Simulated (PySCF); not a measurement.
## Cost of excited-state runs on SMILES c1ccc(C#C)cc[cH+]1, [C9H7]+, charge +1

Bonds (- single, = double, # triple, : aromatic): C1#C2, C2-C3, C3:C4, C4:C5, C5:C6, C6:C7, C7:C8, C8:C9, C9:C3. C1 carries H10; C4 carries H11; C5 carries H12; C6 carries H13; C7 carries H14; C8 carries H15; C9 carries H16. Formal charges: C7 +1.

Total charge +1.

PySCF with density fitting, on 1 thread of an Arm Neoverse V2, shared host. Command: `OMP_NUM_THREADS=1 python excited_run.py task.json out`

Q: How long does this run take, and how much memory?
- first hyperpolarisability, CAM-B3LYP/def2-SVP; wavelengths [1907, 589.3, 532, 300] nm; core not frozen; fitting basis def2-qzvpp-jkfit

A: 
| run | level | basis functions | wall time | peak memory (GiB) |
| --- | --- | --- | --- | --- |
| first hyperpolarisability | CAM-B3LYP/def2-SVP | 161 | 29 s | 0.79 |

Times from a shared host are rough.
